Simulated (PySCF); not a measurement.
AlF₃ (SMILES [F][Al]([F])[F]), singlet, at a GFN2-xTB geometry (such geometries of metal compounds can be far from the true shape).

The PySCF input:
```python
from pyscf import gto, scf, mp

mol = gto.M(
    atom='''
Al    0.000000   -0.000000   -0.000000
F    -0.020933    1.630854    0.037916
F     1.423183   -0.797103   -0.027175
F    -1.402250   -0.833751   -0.010741
''',
    basis='def2-svp',
    charge=0,
    spin=0,
    verbose=4,
    max_memory=1800,
)

mf = scf.RHF(mol)
mf.kernel()

pt = mp.MP2(mf, frozen=8)
pt.kernel()
print('E(MP2) = %.10f' % pt.e_tot)
```

Predict the MP2 correlation energy from MP2/def2-SVP (PySCF).

-0.6164 Eh

Predict the SCF-reference Mulliken (on the basis functions themselves) charges in atom order from MP2/def2-SVP.

Al1 1.56, F2 -0.52, F3 -0.52, F4 -0.52
